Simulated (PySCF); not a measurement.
**Exercise with solution: oscillator strength and radiative lifetime**

In2(mu-F)2(Me)4 (C4H12F2In2), SMILES [CH3][In]([CH3])[F].[F][In]([CH3])[CH3] (of the two monomers; the molecule is their bridged dimer), neutral, multiplicity 1.

Geometry optimised at PBE0-D3(BJ)/def2-SVP. The isomer is the one that the SMILES or the coordinates give; other isomers of the formula were not compared. The def2 effective core potentials stand for the cores of In; spin–orbit coupling is left out.

PySCF with TDA-LC-ωPBE/def2-SVP puts the first singlet state with f over 0.02 at 7.82 eV (vertical), with the transition dipole (0.001, 0.014, 2.176) in atomic units.

Find the oscillator strength, the wavelength and the radiative lifetime that this transition would have in vacuum if emission retraced absorption.


|μ|² = 4.7352 au, so |μ| = 5.53 D. ΔE = 7.82/27.211 = 0.2874 hartree. f = (2/3) ΔE |μ|² = 0.907 (the program prints 0.907).
λ = 1239.84/7.82 = 159 nm; ν = 63073 cm⁻¹.
Einstein's coefficient A = 0.6670 ν² f s⁻¹ (ν in cm⁻¹) = 2.4e9 s⁻¹, so τ = 1/A = 0.42 ns. This state is S4; the lower singlets have f = 0.000, 0.000, 0.000. The figure is the radiative limit of this one transition; relaxation, internal conversion, crossing to triplets and a medium change what is measured.
